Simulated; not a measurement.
`CC(C)O[SiH2]Cl`, relaxed with RKS PBE0-D4/def2-TZVP in the Gaussian-basis code of the program from a GFN2-xTB geometry. The force threshold is 0.005 eV/Å; the program also tests the step.

The species carries charge 0 and has multiplicity 1.

Start:

```xyz
15

C     0.720    1.473    0.970
C     0.333    0.475   -0.115
C    -0.908    0.926   -0.876
O     0.103   -0.766    0.508
Si   -0.015   -2.260   -0.074
Cl   -0.190   -3.352    1.587
H    -0.096    1.575    1.682
H     0.934    2.443    0.530
H     1.600    1.122    1.502
H     1.167    0.359   -0.822
H    -0.739    1.903   -1.320
H    -1.144    0.215   -1.665
H    -1.754    0.986   -0.196
H     1.190   -2.647   -0.805
H    -1.200   -2.452   -0.907
```

(1) By how much does the energy fall, and how many steps does the optimiser take? (An estimate is asked.)

(2) Which bonds change most? (Estimate.)

(3) Give the relaxed structure. (Best estimate.)

Answers

(1) The program gave: 18.20 kJ/mol, in 32 steps, 2 of them rejected.

(2) The calculation gave: Si5–Cl6 from 1.996 to 2.061 Å; C2–O4 from 1.407 to 1.431 Å; Si5–H14 from 1.461 to 1.483 Å; O4–Si5 from 1.608 to 1.623 Å.

(3) The calculation gave: 
```xyz
15

C     0.514    1.133    1.098
C     0.129    0.415   -0.177
C    -0.694    1.275   -1.110
O    -0.645   -0.742    0.155
Si   -0.105   -2.269    0.041
Cl    1.393   -2.653    1.404
H    -0.384    1.440    1.639
H     1.105    2.023    0.871
H     1.102    0.482    1.746
H     1.043    0.097   -0.699
H    -0.139    2.173   -1.392
H    -0.950    0.727   -2.018
H    -1.620    1.580   -0.618
H     0.496   -2.528   -1.290
H    -1.244   -3.154    0.349
```

Wall time of a run on this molecule (15 atoms): PBE0-D4/def2-TZVP relaxation, 64 s. It ran on one NVIDIA H100 GPU, with 2 threads of AMD EPYC 7R13. The host and GPU were shared with other jobs. The program was a development build.
